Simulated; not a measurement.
Question: Excited configurations of neutral thorium: one electron is placed in a higher orbital outside [Rn] 6d1 7s2. The ground configuration is [Rn] 6d2 7s2. Calculated with a radial shooting solver on a logarithmic mesh with Libxc functionals: Dirac Kohn-Sham, LDA (Slater exchange, Perdew-Wang correlation), spin-unpolarised, spherical densities, point nucleus; open shells are shared between the two j in proportion to 2j + 1. Excitation = E - E(ground); binding = E(ion) - E, where the ion is the core of charge +1; n* = 1/sqrt(2 binding) in atomic units, and the quantum defect is n - n*. Eigenvalue and <r> are those of j = l + 1/2.

outer orbital  excitation (eV)  binding (eV)     n*  quantum defect  eigenvalue (eV)  <r> (bohr)
5f                       0.308         6.026  1.503           3.497           -1.081       1.850
6f                       5.387         0.947  3.791           2.209           -0.421       16.22
7d                       4.761         1.572  2.942           4.058           -0.723       10.93
7f                       5.656         0.678  4.481           2.519           -0.373       26.98

Estimate the row for 7p.

Answer: excitation (eV) 2.226; binding (eV) 4.107; n* 1.820; quantum defect 5.180; eigenvalue (eV) -1.932; <r> (bohr) 5.658. The Delta-SCF ionisation energy is 6.334 eV (NIST Atomic Spectra Database: 6.307 eV, measured). Self-interaction in the functional shifts the binding energies and quantum defects, so they are the method's values and not measured ones. Spin polarisation and multiplet splitting are left out, so open shells lie too high by an amount that depends on their filling. Sharing an open shell by 2j + 1 raises it above the true ground level by a part of the spin-orbit splitting, which enters the differences from NIST.

Beside tabulated values, note that spin-unpolarised runs miss the spin-polarisation part of the exchange energy of open shells.

Time and hardware: 7 timed runs behind this needed 0.22 to 0.32 s of wall time each (median 0.25 s), on one thread (processor not recorded).
